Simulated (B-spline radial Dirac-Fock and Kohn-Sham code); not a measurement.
## Radiative decay of the 3p3/2 hole in Ra⁶⁺

System: the Ra⁶⁺ ion in the configuration [Xe] 4f14 5d10 6s2 6p2.

The computed values come from a radial B-spline solver: one-electron (LDA, Dirac) transition rates at Dirac-Fock energies.

| line | multipole | energy (eV) | rate (s⁻¹) | share (%) |
| --- | --- | --- | --- | --- |
| M3-M4 | E1 | 541.2 | 2.24e+11 | 0.139 |
| M3-M5 | E1 | 683.8 | 4.31e+12 | 2.68 |
| M3-N1 | E1 | 2576.7 | 2.42e+13 | 15.1 |
| M3-N2 | E2 | 2727.9 | 7.69e+10 | 0.0479 |
| M3-N3 | E2 | 2907.2 | 6.46e+10 | 0.0402 |
| M3-N4 | E1 | 3150.7 | 1.19e+13 | 7.42 |
| Mγ (M3-N5) | E1 | 3184.0 | 9.06e+13 | 56.4 |
| M3-N6 | E2 | 3505.1 | 1.94e+11 | 0.121 |
| M3-N7 | E2 | 3513.0 | 1.15e+12 | 0.717 |
| M3-O1 | E1 | 3536.0 | 5.90e+12 | 3.67 |
| M3-O4 | E1 | 3721.9 | 2.37e+12 | 1.47 |
| M3-O5 | E1 | 3727.5 | 1.83e+13 | 11.4 |
| M3-P1 | E1 | 3768.8 | 1.34e+12 | 0.833 |

The listed lines hold 100.0 % of the radiative rate. The radiative width is 0.106 eV in the length form and 0.105 eV in the velocity form; the two differ because the transition energies are not eigenvalue differences of the potential that gave the orbitals.
